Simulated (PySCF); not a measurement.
**The 23-electron isoelectronic series, spin-free X2C**

All values are computed (PySCF 2.14, energy differences of UHF-based or UKS calculations, no spin-orbit coupling). Each ion has its own even-tempered basis scaled to its charge (16s13p7d4f3g for the first); frozen: [Ne]. Ionisation energies in eV.

```
  ion  configuration      UHF      LDA      PBE     PBE0   r2SCAN  MP2 (outer shells)  NIST (with spin-orbit, Breit and QED)
Md⁷⁸⁺  [Ar] 3d5 (6S)  10578.7  10570.8  10570.5  10573.1  10574.4             10579.0                        10410 ± 120 (t)
No⁷⁹⁺  [Ar] 3d5 (6S)  10839.7  10831.6  10831.3  10833.9  10835.3             10840.0                        10660 ± 140 (t)
Rf⁸¹⁺  [Ar] 3d5 (6S)  11371.5  11363.2  11362.9  11365.6  11367.0             11371.9                        11180 ± 160 (t)
Db⁸²⁺  [Ar] 3d5 (6S)  11642.5  11634.0  11633.8  11636.4  11637.9             11642.8                        11440 ± 170 (t)
Sg⁸³⁺  [Ar] 3d5 (6S)  11916.7  11908.1  11907.9  11910.6  11912.1             11917.1                        11710 ± 190 (t)
Bh⁸⁴⁺  [Ar] 3d5 (6S)  12194.3  12185.6  12185.4  12188.1  12189.6             12194.7                        11980 ± 200 (t)
Hs⁸⁵⁺  [Ar] 3d5 (6S)  12475.3  12466.4  12466.2  12469.0  12470.6             12475.7                        12250 ± 220 (t)
Mt⁸⁶⁺  [Ar] 3d5 (6S)  12759.6  12750.6  12750.4  12753.2  12754.8             12760.0                        12530 ± 240 (t)
```

**Question.** Interpolate the row of Lr⁸⁰⁺.

**Answer.** configuration [Ar] 3d5 (6S); UHF 11103.9; LDA 11095.7; PBE 11095.4; PBE0 11098.1; r2SCAN 11099.5; MP2 (outer shells) 11104.2; NIST (with spin-orbit, Breit and QED) 10920 ± 150 (t).

Each ion has its own basis, which adds noise of up to about 0.1 % along the series.

NIST values marked (s) are semi-empirical, (t) theoretical. Open shells are high-spin determinants of the terms that Hund's rules give; for the heavier ions, far from LS coupling, these are not the ground levels.

Spin-orbit coupling of the open shells is absent from the calculated values and included in NIST's; it grows fast with Z.
